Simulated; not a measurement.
Reactions of CH6BClSi2 (`ClB[SiH]1C[SiH2]1`).

Computed with an electronic-structure code on PBE0-D4/def2-TZVP structures; ΔE is electronic, products minus reactants. CBS: MP2 limit from def2 TZ/QZ plus the TZ coupled-cluster correction, frozen cores. This one scheme is used for every species. DFT in def2-TZVPP. B3LYP here is the variant with VWN-RPA as its local correlation; programs differ in this. Each species was taken in one conformer, which may not be the lowest.

```csv
reaction,CCSD/CBS(def2) (eV),MP2/CBS(def2) (eV),ωB97M-V (eV),B3LYP-D4 (eV),CCSD(T)/CBS(def2) (eV)
`ClB[SiH]1C[SiH2]1` + CH₃SH → `CSBCl` + `C1[SiH2][SiH2]1`,-0.89,-0.93,-0.91,-0.86,-0.87
`ClB[SiH]1C[SiH2]1` + `C[Si](C)(C)C` → `C[Si](C)(C)CBCl` + `C1[SiH2][SiH2]1`,-0.29,-0.30,-0.32,-0.24,-0.26
`ClB[SiH]1C[SiH2]1` + `O[SiH3]` → `[SiH3]OBCl` + `C1[SiH2][SiH2]1`,-1.49,-1.44,-1.50,-1.46,-1.43
`ClB[SiH]1C[SiH2]1` + H₂S → `SBCl` + `C1[SiH2][SiH2]1`,-0.83,-0.85,-0.85,-0.79,-0.80
```

Largest T1 diagnostic: 0.015, for `ClB[SiH]1C[SiH2]1`.

Wall-clock times of runs on species here: PBE0-D4/def2-TZVP vibrational analysis (7 runs), 2.9 s to 3.2 min each. They ran on 2 to 4 threads of AMD EPYC 7B13 or Intel Xeon 6975P-C (where recorded). Some shared hosts; development build.
